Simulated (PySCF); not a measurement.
Species: `C[C@@H](Cl)[C@H](Cl)[C@H]1C[SiH2]1`. The columns A, B, C and D hold Mulliken, IAO, Hirshfeld and ESP-fitted charges (e) of one PBE0/pcSseg-1 density (PySCF), in a shuffled order. Coordinates in Å (GFN2-xTB); the density's dipole moment is (0.47, 0.64, 0.81) D.

```csv
atom,x,y,z,A,B,C,D
C1,-2.288,0.031,0.509,-0.129,-0.198,-0.294,-0.426
C2,-1.467,0.181,-0.758,+0.009,-0.216,-0.136,-0.078
Cl3,-1.121,1.919,-1.026,-0.044,-0.120,-0.139,-0.120
C4,-0.131,-0.556,-0.745,+0.005,-0.200,-0.380,-0.072
Cl5,-0.529,-2.331,-0.796,-0.065,-0.115,-0.103,-0.147
C6,0.753,-0.260,0.416,-0.128,-0.381,+0.063,-0.362
C7,2.234,-0.651,0.289,-0.169,-0.379,-0.808,-0.523
Si8,1.957,1.207,0.363,+0.304,+0.526,+0.361,+0.645
H9,-3.249,0.525,0.389,+0.046,+0.135,+0.132,+0.157
H10,-1.775,0.474,1.358,+0.040,+0.130,+0.091,+0.150
H11,-2.458,-1.026,0.704,+0.038,+0.136,+0.132,+0.158
H12,-2.048,-0.142,-1.626,+0.043,+0.171,+0.205,+0.167
H13,0.396,-0.369,-1.685,+0.042,+0.161,+0.263,+0.159
H14,0.304,-0.536,1.363,+0.040,+0.149,+0.160,+0.154
H15,2.511,-1.114,-0.649,+0.042,+0.147,+0.263,+0.158
H16,2.645,-1.194,1.128,+0.046,+0.152,+0.259,+0.163
H17,2.082,1.959,-0.869,-0.060,-0.043,-0.020,-0.089
H18,2.175,1.889,1.624,-0.058,-0.058,-0.049,-0.093
```

**Question.** Which column most likely holds the ESP-fitted charges?

**Answer.** C. Σ q r misses the density's dipole by 0.07 D (C), 0.77 D (A), 1.52 D (B), 1.56 D (D). Charges fitted to the outside potential are the only set here that is tied to the molecule's multipoles.

**Question.** And the Hirshfeld charges?

**Answer.** A. The mean sizes are 0.073 e (A), 0.190 e (B), 0.212 e (D), 0.214 e (C), and Hirshfeld charges are commonly the smallest of these schemes.

As computed, A = Hirshfeld, B = Mulliken, C = ESP-fitted, D = IAO. Hydrogens on carbon: Hirshfeld +0.04 to +0.05, Mulliken +0.13 to +0.17, ESP-fitted +0.09 to +0.26, IAO +0.15 to +0.17 e.

The ESP scheme fits charges at the nuclei, held to the total charge, to the electrostatic potential on points at 1.4 to 2.0 times the van der Waals radii. The Hirshfeld scheme weights the molecular density at each point by an atom's share of the summed free-atom densities.

Geometry: GFN2-xTB, one conformer, isolated molecule.

Shape of the structure used: `[CH3:1][C@@H:2]([Cl:3])[C@H:4]([Cl:5])[C@H:6]1[CH2:7][SiH2:8]1`: C1–C2–C4–Cl5 69°, C2–C4–C6–C7 -163°.

The PBE0/pcSseg-1 NMR shielding run behind this (18 atoms in its input) took 81 s of wall time on one thread of Arm Neoverse N1, with a peak memory of 0.92 GiB. The host was shared, so the time is rough.
